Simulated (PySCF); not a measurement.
Stationary points of GeH4 at multiplicity 3, optimised with B3LYP-D3(BJ)/def2-SVP, unrestricted, density fitting as run in PySCF 2.14.0. Energies in kcal/mol relative to structure 1; the second column of energies is the same functional in def2-TZVP, the last three are frozen-core wavefunction results in def2-TZVP, all at the same geometries.

Structure 1:

```xyz
5

Ge    -0.4954     0.4080     1.1496
H      0.1900    -1.1563    -2.4277
H      0.8047    -0.3986     1.4100
H     -0.6442     1.8271     1.7612
H      0.1174    -0.6414    -1.8700
```
Charge 0, spin multiplicity 3.

Structure 2:

```xyz
5

Ge    -0.9338    -0.7060     0.5054
H     -0.8552    -1.0569    -1.0000
H      0.4098    -1.0163     1.2084
H     -1.3199     0.7803     0.6992
H      2.7056     1.9977    -1.4083
```
Charge 0, spin multiplicity 3.

Structure 3:

```xyz
5

Ge    -0.1774     0.4738    -0.5133
H      0.2914    -0.9744    -0.7948
H     -0.7329    -1.8173     1.8560
H      0.1268     0.8704     0.9517
H      0.4940     1.4642    -1.4964
```
Charge 0, spin multiplicity 3.

| structure | point group | nature | def2-SVP | def2-TZVP | HF | CCSD | CCSD(T) |
|---|---|---|---|---|---|---|---|
| 1 [GeH2].[H][H] | C1 | not converged to a minimum (a soft mode at 30i cm⁻¹ is left) | 0.0 | 0.0 | 0.0 | 0.0 | 0.0 |
| 2 [GeH3].[H] | Cs | no bound minimum reached, the pieces drift apart (imaginary modes left, in cm⁻¹: 12i, 10i; the symmetry of the start may hold them in an orientation that does not bind) | 18.7 | 20.7 | 15.3 | 20.0 | 19.7 |
| 3 [GeH3].[H] | Cs | minimum of the loosely bound pieces | 18.2 | 20.3 | 15.8 | 20.2 | 20.0 |

The coupled-cluster values rest on UHF, with <S²> up to 2.01.
